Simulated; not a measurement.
Input:
A basis named .json is the Basis Set Exchange file of that set.

Input:
```yaml
crystal:
  periodic: [false, false, false]
  atoms:
    - {symbol: Ru, position_ang: [-0.00885285, -0.01381596, 0.02488760]}
    - {symbol: O, position_ang: [1.47761042, -0.30354551, -0.76717079]}
    - {symbol: O, position_ang: [-0.50879939, -0.79404359, 1.43036356]}
    - {symbol: O, position_ang: [-0.92012034, 1.17357687, -0.80007459]}
basis:
  gaussian:
    orbitals: def2-QZVPPD.json
    fitting: {mean_field: def2-universal-jkfit, correlation: def2-QZVPPD-RIFIT.json}
total_charge: 1
magnetization: {spin_polarized: true, initial_magnetization: 1}
correlation: {method: mp2, electrons: outside_noble_gas}
```

Problem. Predict the final energy.

Solution. -319.29164 Eh (RI-MP2/def2-QZVPPD). The basis has 286 functions.

This state (charge 1, doublet) is run at the relaxed geometry of the species with charge 0 and multiplicity 3.

The determinant is spin-contaminated: <S^2> is 2.50 against 0.75 for a pure state.
